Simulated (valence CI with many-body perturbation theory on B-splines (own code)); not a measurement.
**From CI to CI+MBPT in Rg CV**

Calculated by relativistic CI+MBPT: five valence electrons over a frozen Dirac-Fock core [He], radial functions for each j: 9 s, 9 p, 8 d, 6 f, 3 g, 1 h, with the one-electron correlation potential Σ1 (screened to all orders), the two-electron term Σ2, the three-electron term Σ3, Breit, model QED; selected single and double excitations, second order for the rest (own B-spline code, finite nucleus).

No measured spectrum was set against this ion. As an estimate, large intervals hold to a few tenths of a per cent, small ones and those within an open d or f shell to about a per cent. Among the levels kept, up to 1800 cm⁻¹ of a level comes from second order outside the variational space, and about a tenth of that is noise between levels of different J, which matters for small intervals. The start configuration was taken from a lighter ion of the sequence.

Each rung adds one term. CI alone is the Dirac-Coulomb CI over the frozen core; QED comes last and gives the full result, which names the levels. Energies are above (2s^2 2p1/2^2 2p3/2) J=3/2 on the same rung, in × 10³ cm⁻¹.

Levels are named by their leading jj configuration (3d3/2^4 stands for four electrons in 3d with j = 3/2), which in mixed levels can hold well under half, so a name can repeat and another be missing. Letters in brackets count levels of one name in rising energy.

```tsv
Level	CI alone	Σ1	Σ2	Σ3	Breit	QED	Full
(2s^2 2p1/2 2p3/2^2) J=3/2	86437	+8.17	+2.19	-3.04	-1079.2	-38.41	85327
(2s^2 2p1/2 2p3/2^2) J=5/2	86820	+8.17	+2.18	-3.39	-1367.0	-38.21	85422
(2s^2 2p1/2 2p3/2^2) J=1/2	87356	+8.18	+4.05	-3.67	-990.55	-38.94	86335
(2s 2p1/2^2 2p3/2^2) J=5/2	91562	+0.12	-4.74	-4.52	-547.26	-664.40	90342
(2s 2p1/2^2 2p3/2^2) J=1/2	92845	+0.12	-4.26	-5.53	-216.10	-665.54	91953
(2s 2p1/2^2 2p3/2^2) J=3/2	93035	+0.12	-7.05	-6.50	-374.00	-665.68	91982
(2s^2 2p1/2^2 3s) J=1/2	151178	+1.55	+4.01	-2.70	-131.83	+80.67	151129
(2s^2 2p1/2^2 3p1/2) J=1/2	152688	-0.37	+3.00	-2.70	+77.46	-106.13	152659
(2s^2 2p3/2^3) J=3/2	174341	+16.35	+3.90	-5.74	-2023.2	-85.00	172247
(2s 2p1/2 2p3/2^3) J=3/2 [a]	178449	+8.32	-0.05	-6.10	-1393.3	-706.96	176351
(2s 2p1/2 2p3/2^3) J=5/2	179103	+8.31	-1.25	-6.55	-1760.1	-706.34	176637
(2s 2p1/2 2p3/2^3) J=3/2 [b]	180083	+8.32	-2.63	-7.58	-1533.8	-707.58	177840
(2s 2p1/2 2p3/2^3) J=1/2	179971	+8.31	-2.08	-7.58	-1393.7	-707.51	177869
(2s^2 2p1/2^2 3p3/2) J=3/2	178241	+1.62	+1.23	-2.70	-227.73	-104.80	177908
(2s^2 2p1/2^2 3d3/2) J=3/2	179417	+2.00	+2.40	-2.60	-216.92	-142.05	179060
(2p1/2^2 2p3/2^3) J=3/2	185485	+0.33	-10.41	-8.89	-703.84	-1327.5	183434
(2s^2 2p1/2^2 3d5/2) J=5/2	184619	+2.07	+2.17	-2.63	-319.32	-132.85	184168
(2s^2 2p1/2^2 4s) J=1/2	230496	+1.95	+3.28	-2.70	-279.16	-54.20	230165
(2s^2 2p1/2^2 4p1/2) J=1/2	231105	+1.21	+3.41	-2.70	-231.75	-129.30	230745
(2s^2 2p1/2 2p3/2 3s) J=3/2 [a]	238126	+9.75	+3.73	-5.16	-1273.4	+41.52	236902
(2s^2 2p1/2 2p3/2 3s) J=5/2	238462	+9.76	+3.98	-5.43	-1533.4	+42.55	236979
(2s^2 2p1/2 2p3/2 3s) J=1/2	238282	+9.76	+4.54	-5.15	-1289.9	+42.42	237044
(2s^2 2p1/2 2p3/2 3s) J=3/2 [b]	238546	+9.75	+3.61	-5.43	-1485.2	+41.95	237110
(2s^2 2p1/2 2p3/2 3p1/2) J=1/2	239561	+7.82	+4.61	-5.15	-1079.2	-145.00	238344
(2s^2 2p1/2 2p3/2 3p1/2) J=3/2 [a]	239679	+7.81	+2.71	-5.22	-1178.9	-145.00	238360
(2s^2 2p1/2 2p3/2 3p1/2) J=5/2	239921	+7.82	+4.37	-5.43	-1388.4	-145.00	238394
(2s^2 2p1/2 2p3/2 3p1/2) J=3/2 [b]	240598	+7.56	+0.89	-5.28	-1130.1	-149.28	239322
(2s^2 2p1/2^2 4p3/2) J=3/2	241571	+2.16	+1.40	-2.85	-314.73	-146.25	241110
(2s 2p1/2^2 2p3/2 3s) J=5/2	242682	+1.68	-1.88	-6.01	-702.20	-585.36	241388
(2s^2 2p1/2^2 4d3/2) J=3/2	242011	+2.11	+2.26	-2.70	-286.24	-142.15	241584
(2s 2p1/2^2 2p3/2 3s) J=3/2 [a]	243149	+1.74	-2.65	-6.06	-651.08	-566.30	241925
```

The middle columns are the shifts that each term adds.

(1) How does the ionisation energy move along the ladder, and which term matters most?

Results:

(1) CI alone 39889, + Σ1 39889, + Σ2 39890, + Σ3 39889, + Breit 39848, + QED 39830 eV. The largest step is Breit, -41 eV.

Time and hardware: the run behind this needed 2.4 min of wall time on one thread of Arm Neoverse V2. The host was shared with other jobs.
